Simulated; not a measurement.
Reactions of C$_{4}$H$_{6}$Si, SMILES `C=C1[SiH2]C1=C`.

Isolated molecules relaxed with PBE0-D4/def2-TZVP; ΔE leaves out vibrations. CBS: MP2 limit from def2 TZ/QZ plus the TZ coupled-cluster correction, frozen cores. This one scheme is used for every species, atoms too. DFT in def2-TZVPP. B3LYP here is the variant with VWN-RPA as its local correlation; programs differ in this. Open shells (•) are unrestricted, without spin–orbit coupling. Spin–orbit coupling would lower the free atoms: a little for C, Si. One conformer a species, not always the lowest.

```csv
reaction,B3LYP-D4 (kcal/mol),PBE-D4 (kcal/mol),B2PLYP (kcal/mol),PBE0-D4 (kcal/mol),CCSD(T)/CBS(def2) (kcal/mol)
`C=C1[SiH2]C1=C` → `C=C1C=C[SiH2]1`,-25.2,-23.9,-26.7,-26.8,-28.2
`C=C1[SiH2]C1=C` → `C=CC1=C[SiH2]1`,-9.9,-8.8,-11.3,-10.9,-12.0
`C=C1[SiH2]C1=C` → 4 C• + 6 H• + Si•,1056.4,1085.0,1044.4,1064.5,1050.9
`C=C1[SiH2]C1=C` → `C#C/C=C\[SiH3]`,-8.6,-2.8,-10.4,-4.0,-10.1
```

Largest T1 diagnostic: 0.013, for `C=C1[SiH2]C1=C`.

Wall-clock times of runs on species here (11 atoms): PBE-D4/def2-TZVPP single point (4 runs), 2.6 to 3.1 s each; PBE0-D4/def2-TZVP vibrational analysis, 2.6 min. They ran on 4 threads of AMD EPYC 7R43 or Arm Neoverse V1. The hosts were shared, and the program was a development build.
